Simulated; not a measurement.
Values are calculated unless marked as measured or tabulated.
Removal energies from the plutonium ion Pu8+, [Rn], by Delta-SCF beside the eigenvalue of the level emptied. Code: a radial shooting solver on a logarithmic mesh with Libxc functionals. Model: scalar-relativistic Kohn-Sham, LDA (Slater exchange, Perdew-Wang correlation), spin-polarised, spherical densities, finite nucleus; Fermi nuclear charge, rms radius of each element as measured or else 0.836 A^(1/3) + 0.57 fm. Open shells are filled with parallel spins first.

| removed from | final configuration | Delta-SCF (eV) | -eigenvalue (eV) |
|---|---|---|---|
| 6p | [Hg] 6p5 | 128.67 | 121.52 |
| 6s | [Xe] 4f14 5d10 6s1 6p6 | 163.74 | 155.62 |
| 5d | [Xe] 4f14 5d9 6s2 6p6 | 238.57 | 227.00 |
| 5p | [Kr] 4d10 4f14 5s2 5p5 5d10 6s2 6p6 | 359.11 | 346.51 |

Time and hardware: 5 timed runs behind this took 0.23 to 0.24 s of wall time each (median 0.24 s), on one thread (processor not recorded).
